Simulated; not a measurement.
`C=CCB(F)F` + H₂O → `OB(F)F` + `C=CC` at 600 K and 1 bar (formal hydrolysis of a B–C bond).

Isolated molecules relaxed with PBE0-D4/def2-TZVP; ΔE leaves out vibrations. CCSD(T)/CBS is the MP2 limit (def2-TZVPP, def2-QZVPP) plus CCSD(T) − MP2 in def2-TZVPP, frozen cores. This one scheme is used for every species. One conformer a species, not always the lowest.

```tsv
species	CCSD(T)/CBS energy (Eh)	H − E (kJ/mol)	S (J/(mol·K))
`C=CCB(F)F`	-341.65908	270.0	436.2
H₂O	-76.37941	76.8	212.8
`OB(F)F`	-300.33752	98.7	320.4
`C=CC`	-117.74610	248.6	323.1
```

H − E and S are ideal-gas, rigid-rotor, harmonic terms from PBE0-D4/def2-TZVP, for one conformer and one mirror image of each species. 1 Eh = 2625.50 kJ/mol, R = 8.31446 J/(mol·K).

Question: By hand: ΔE, ΔH, ΔS and ΔG.

Answer: ΔE = (-300.33752) + (-117.74610) − (-341.65908) − (-76.37941) = -0.04513 Eh = -118.5 kJ/mol. Δ(H − E) = 98.7 + 248.6 − 270.0 − 76.8 = 0.5, so ΔH = -118.0 kJ/mol. ΔS = 320.4 + 323.1 − 436.2 − 212.8 = -5.5 J/(mol·K). ΔG = -118.0 − 600 × (-5.5)/1000 = -114.7 kJ/mol.

Question: By hand: the equilibrium constant, and the temperature at which ΔG would vanish if ΔH and ΔS stayed fixed.

Answer: log₁₀ K = −ΔG/(RT ln 10) = 10.0. ΔG = 0 at ΔH/ΔS = 21455 K, far beyond where these terms or the molecules hold.

The number of gas molecules stays the same, so ΔS is small and ΔH decides. A doubt of 5 kJ/mol in ΔE shifts log₁₀ K by 0.4 here. Other conformers and mirror images would add mixing entropy, several J/(mol·K) or more a flexible species. Modes under 60 cm⁻¹, often nearly free rotors, make the harmonic entropy too high. These are equilibria of isolated gas molecules and say nothing of rates. Largest T1 diagnostic: 0.012 (customary marks: 0.02 for closed shells, 0.045 for open ones).

Wall times of runs on species here (3 to 11 atoms): PBE0-D4/def2-TZVPP single point (4 runs), 0.2 to 1.4 s each; CCSD(T)/def2-TZVPP single point (4 runs), 0.3 to 83 s each; MP2/def2-QZVPP single point (2 runs), 7.5 to 12 s each; PBE0-D4/def2-TZVP relaxation (4 runs), 0.8 to 33 s each; PBE0-D4/def2-TZVP vibrational analysis (4 runs), 0.8 to 80 s each; CCSD(T)/def2-QZVPP single point (2 runs), 1.4 to 68 s each. They ran on 2 to 4 threads of AMD EPYC 9R45 or Intel Xeon Platinum 8259CL (where recorded). Some hosts were shared, so the times are rough. The program was a development build.
